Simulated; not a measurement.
Species: Am V. Configuration: [Rn] 5f3 7s2 (not the ground configuration).

Method: Dirac Kohn-Sham, LDA (Slater exchange, VWN5 correlation), spin-unpolarised, spherical densities, finite nucleus; open shells fill j = l - 1/2 first; Fermi nuclear charge, rms radius 5.9048 fm; computed with a radial shooting solver on a logarithmic mesh with Libxc functionals.

Energy parts (eV):
total: -829322.64
kinetic: 1032028.61
electron-nucleus: -2150661.88
Hartree: 302657.67
exchange-correlation: -13347.04

Orbitals (lengths in bohr, moments of r in powers of bohr; <r^-3> diverges for s and p1/2; r(max) is where P^2 peaks):
orbital  occ.  eigenvalue (eV)  <r^-3>    r(max)   <1/r>      <r^2>  small-component weight
1s1/2       2        -125047.1       -  0.007671   129.7  0.0002394                1.37e-01
2s1/2       2        -23695.22       -   0.04626   33.04   0.003506                3.25e-02
2p1/2       2        -22911.65       -   0.03266   33.06   0.002393                3.28e-02
2p3/2       4        -18422.54   39710   0.04200   23.65   0.003554                2.73e-02
3s1/2       2        -6089.510       -    0.1308   11.98    0.02270                1.12e-02
3p1/2       2        -5724.846       -    0.1207   11.91    0.02029                1.12e-02
3p3/2       4        -4681.981    9984    0.1392   9.412    0.02637                9.59e-03
3d3/2       4        -4097.355    1784    0.1067   9.319    0.01970                9.49e-03
3d5/2       6        -3889.441    1346    0.1115   8.832    0.02131                9.10e-03
4s1/2       2        -1624.935       -    0.2904   5.145     0.1045                4.13e-03
4p1/2       2        -1457.661       -    0.2858   5.042     0.1037                4.03e-03
4p3/2       4        -1180.966    2682    0.3214   4.181     0.1305                3.41e-03
4d3/2       4        -912.8977   453.3    0.3085   4.007     0.1287                3.20e-03
4d5/2       6        -862.5167   332.4    0.3186   3.835     0.1371                3.05e-03
4f5/2       6        -509.4455   83.83    0.2684   3.583     0.1281                2.71e-03
4f7/2       8        -495.9404   78.12    0.2728   3.518     0.1321                2.65e-03
5s1/2       2        -412.8585       -    0.5973   2.316     0.4373                1.38e-03
5p1/2       2        -345.7346       -    0.6119   2.208     0.4700                1.29e-03
5p3/2       4        -276.6718   668.4    0.6840   1.887     0.5899                1.07e-03
5d3/2       4        -177.2451   95.95    0.7313   1.675     0.7232                8.74e-04
5d5/2       6        -166.7615   69.48    0.7543   1.610     0.7712                8.26e-04
6s1/2       2        -103.4751       -     1.234   1.024      1.932                3.79e-04
6p1/2       2         -81.9751       -     1.324  0.9309      2.295                3.21e-04
6p3/2       4         -68.1713   131.5     1.492  0.8043      2.925                2.56e-04
5f5/2       3         -58.6498   10.12    0.9093   1.177      1.431                4.70e-04
5f7/2       0         -57.0831   9.312    0.9245   1.155      1.484                4.55e-04
7s1/2       2         -36.3457       -     2.614  0.4703      8.363                1.01e-04

The highest occupied level is 7s1/2 at -36.346 eV. The configuration is held as typed, so some empty levels lie below it. The electron density at the nucleus is 7.849e+06 e/bohr^3.

Time and hardware: the calculation behind this needed 0.14 s of wall time on one thread (processor not recorded).
